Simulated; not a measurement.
`C[SiH]1C[Se]1` + `C[O][Ga]([OH])[SH]` → `C[O][Ga]([SH])[O]C` + `C1[SiH2][Se]1`  (substitution at a C–Si bond)

Gas-phase electronic energies from the program, PBE0-D4/def2-TZVP geometries. CBS: MP2 limit from def2 TZ/QZ plus the TZ coupled-cluster correction, frozen cores. DFT in def2-TZVPP. For Ga, Se outer-core shells are correlated without core-valence functions, which leaves a few kJ/mol of doubt a bond. Scalar relativity is left out up to krypton. One conformer a species, not always the lowest.

```
             level  ΔE (kJ/mol)  difference from CCSD(T)/CBS
         r2SCAN-D4        111.8                         -0.6
           PBE0-D4        111.3                         -1.1
           ωB97M-V        111.7                         -0.7
            r2SCAN        111.8                         -0.6
              PBE0        110.7                         -1.7
     HF/def2-TZVPP         97.2                        -15.2
    MP2/def2-TZVPP        117.1                          4.7
SCS-MP2/def2-TZVPP        108.6                         -3.8
CCSD(T)/def2-TZVPP        108.4                         -4.0
     MP2/CBS(def2)        121.2                          8.8
       CCSD(T)/CBS        112.4                            0
```

Largest T1 diagnostic among the species: 0.014.

In def2-TZVPP, CCSD(T) changes the Hartree–Fock value by +11.2 kJ/mol (the triples alone add +0.8 kJ/mol) and MP2 changes it by +19.9 kJ/mol.

CCSD(T)/CBS has its own doubt, a few kJ/mol and more with outer-core shells, so smaller differences from it don't rank the levels.

Wall times of runs on species here (7 to 13 atoms): PBE0-D4/def2-TZVPP single point (4 runs), 2.7 to 6 s each on 2 to 4 threads, plus one NVIDIA H100 GPU for one of the runs; B97M-V/def2-TZVPP single point, 9.5 s on 2 threads; PBE0-D4/def2-TZVP relaxation (4 runs), 14 to 92 s each on 2 to 4 threads, plus one NVIDIA H100 GPU for 2 of the runs; PBE0-D4/def2-TZVP vibrational analysis, 93 s on 2 threads. They ran on AMD EPYC 7R13 or Arm Neoverse V1. The hosts and some GPUs were shared, and the program was a development build.
